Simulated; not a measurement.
Rn29+, configuration [Kr] 4d10 4f11 (the NIST ground configuration).

All-electron calculation, Dirac Kohn-Sham, PBE, spin-unpolarised, spherical densities, point nucleus; open shells are shared between the two j in proportion to 2j + 1. Program: a radial shooting solver on a logarithmic mesh with Libxc functionals.

Energy parts (eV):
| part | energy |
|---|---|
| total | -632004.89 |
| kinetic | 751772.83 |
| electron-nucleus | -1560393.45 |
| Hartree | 187221.91 |
| exchange-correlation | -10606.17 |

Orbitals (lengths in bohr, moments of r in powers of bohr; r(max) is where P^2 peaks; r(90%) holds 90 % of the orbital's charge):
| orbital | occ. | eigenvalue (eV) | r(max) | r(90%) | <r> |
|---|---|---|---|---|---|
| 1s1/2 | 2 | -99363.92 | 0.009112 | 0.0277 | 0.01503 |
| 2s1/2 | 2 | -18806.78 | 0.05361 | 0.0984 | 0.06247 |
| 2p1/2 | 2 | -18125.94 | 0.03888 | 0.0857 | 0.05101 |
| 2p3/2 | 4 | -15372.21 | 0.04707 | 0.0982 | 0.06043 |
| 3s1/2 | 2 | -5270.947 | 0.1508 | 0.239 | 0.1622 |
| 3p1/2 | 2 | -4963.719 | 0.1402 | 0.231 | 0.1529 |
| 3p3/2 | 4 | -4338.294 | 0.1565 | 0.254 | 0.1699 |
| 3d3/2 | 4 | -3842.872 | 0.1210 | 0.229 | 0.1471 |
| 3d5/2 | 6 | -3711.740 | 0.1254 | 0.235 | 0.1521 |
| 4s1/2 | 2 | -1884.084 | 0.3348 | 0.500 | 0.3500 |
| 4p1/2 | 2 | -1748.143 | 0.3312 | 0.504 | 0.3487 |
| 4p3/2 | 4 | -1582.602 | 0.3623 | 0.548 | 0.3805 |
| 4d3/2 | 4 | -1363.257 | 0.3499 | 0.555 | 0.3765 |
| 4d5/2 | 6 | -1331.286 | 0.3588 | 0.568 | 0.3858 |
| 4f5/2 | 4.71429 | -1047.106 | 0.3054 | 0.566 | 0.3699 |
| 4f7/2 | 6.28571 | -1038.719 | 0.3092 | 0.572 | 0.3741 |

The highest occupied level is 4f7/2 at -1038.7 eV. For comparison, the ionisation energy in NIST's Atomic Spectra Database is 1050 eV (theoretical). In exact Kohn-Sham theory the highest level is minus the ionisation energy, but local and semilocal functionals leave it too shallow, through self-interaction and a potential that decays too fast; potentials with the right tail come closer. Summed over all electrons, <r^2> = 5.194 bohr^2, which gives a Langevin (diamagnetic) susceptibility term of -4.11 x 10^-6 cm^3/mol.

Beside tabulated values, note that spin-unpolarised runs miss the spin-polarisation part of the exchange energy of open shells.

The run behind this needed 0.18 s of wall time on one thread (processor not recorded).
